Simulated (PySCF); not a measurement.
Species: C4H8N2PSi (doublet state).
Z-matrix (Å and degrees, GFN2-xTB geometry), rows numbered from 1:
```
C 
N   1  1.2578
C   2  1.3445  1  124.03
C   3  1.3397  2  131.46  1   141.53
C   4  1.4973  3  105.87  2  -177.95
Si  5  1.9344  4   89.37  3     3.03
N   6  1.7204  3  120.67  2   -77.26
P   6  2.1910  3  108.44  2    52.79
H   1  1.0787  2  118.99  3   176.49
H   1  1.0991  2  122.78  3    -4.16
H   4  1.0784  3  128.58  2    -2.17
H   5  1.0888  4  112.84  3   122.36
H   5  1.0887  4  113.21  3  -115.35
H   7  1.0064  6  120.35  3   -32.22
H   7  1.0056  6  118.81  3   110.59
H   8  1.3899  6   93.71  3    61.93
```

The hyperfine couplings belong to this conformer and change with its torsions.

As a line formula: `C=NC1=CC[Si@]1(N)[PH]` [radical].

Computed, not measured: UKS B3LYP, pcH-1 on C H N P Si, non-relativistic, mean-field spin-orbit, GIAO (PySCF). One conformer (not necessarily the lowest) at the GFN2-xTB geometry, without solvent, vibrations or thermal averaging. A GFN2-xTB geometry isn't a minimum of the functional, and hyperfine couplings can be far from their values at a DFT geometry, by a factor of two or more for some ions and for spin on atoms past the first row. The frame is twisted about the N2–C3 bond at this geometry (dihedral C1–N2–C3–Si6 = -31°); couplings at other torsion angles weren't computed. The SCF solution wasn't tested for stability.

Question: Where do the isotropic ENDOR lines of N2, H16, H13, H10, H9, H14, H12 and P8 fall at 1213.7 mT, to first order?

Answer: For S = 1/2 in fast tumbling each set of equivalent nuclei gives two lines, ν± = |νn ± a/2| to first order, with νn = g_N μN B/h and μN/h = 7.62259 MHz/T.

| nuclei | isotope | g_N | νn (MHz) | a_iso (MHz) | lower line (MHz) | upper line (MHz) |
| --- | --- | --- | --- | --- | --- | --- |
| N2 | 14N | 0.4038 | 3.74 | 4.47 | 1.50 | 5.97 |
| H16 | 1H | 5.5857 | 51.68 | -30.11 | 36.62 | 66.73 |
| H13 | 1H | 5.5857 | 51.68 | 20.83 | 41.26 | 62.09 |
| H10 | 1H | 5.5857 | 51.68 | 20.74 | 41.31 | 62.05 |
| H9 | 1H | 5.5857 | 51.68 | 19.13 | 42.11 | 61.24 |
| H14 | 1H | 5.5857 | 51.68 | -0.94 | 51.21 | 52.15 |
| H12 | 1H | 5.5857 | 51.68 | 0.91 | 51.22 | 52.13 |
| P8 | 31P | 2.2632 | 20.94 | 105.55 | 31.84 | 73.72 |

Question: Which pairs are centred on the nuclear Larmor frequency, and which on half the coupling?

Answer: Centred on νn, since |a| < 2νn: N2, H16, H13, H10, H9, H14 and H12. Centred on |a|/2 and split by 2νn: P8.

H14 and H15 aren't averaged: N7 is flat or nearly so (angle sum 350°), and its turn about the short N7–Si6 bond (1.72 Å) is taken as slow.

Hardware: one thread of an Arm Neoverse V1, on a shared host. Cost: 2.0 min of wall time (grids of density and orbitals included), 0.97 GiB resident at most.
